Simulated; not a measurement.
Bonds to the group Y in Y-Bi(OH)2. Gas-phase values, no solvent. Each species was relaxed from one start; no search for lower structures was made at this level. In the def2 sets, heavy atoms carry core potentials. Strings in code marks are SMILES.

Method: PBE-D3(BJ)/def2-TZVP // PBE0-D3(BJ)/def2-SVP.

A: Y = 2,2,2-trifluoroethyl (`[CH2]([Bi]([OH])[OH])C(F)(F)F`)
B: Y = but-3-enyl (`C=CC[CH2][Bi]([OH])[OH]`)
C: Y = trifluoromethyl
D: Y = methyl (`[CH3][Bi]([OH])[OH]` (O–Bi–O–H torsion 65°, O–Bi–O–H torsion -65°))
E: Y = cyclopentyl (`[OH][Bi]([OH])[CH]1CCCC1`)
F: Y = allyl (`C=C[CH2][Bi]([OH])[OH]`)

Problem. Pick the species with the highest HOMO.

Solution. F (-5.68 eV); next is E (-5.95 eV).
